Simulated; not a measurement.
HBCl, charge +1, singlet, at a GFN2-xTB geometry (a state made from the parent by changing its charge).

The input:
Input:
```yaml
crystal:
  periodic: [false, false, false]
  atoms:
    - {symbol: B, position_ang: [-0.00000000, -0.00000000, -1.06806597]}
    - {symbol: Cl, position_ang: [0.00000000, 0.00000000, 0.44524711]}
    - {symbol: H, position_ang: [-0.00000000, -0.00000000, -2.22887109]}
basis:
  gaussian:
    orbitals: cc-pVTZ
hamiltonian:
  xc: hf
total_charge: 1
```

What does this run give for the total energy, number of basis functions?


- total energy: -484.4861 Eh
- number of basis functions: 78
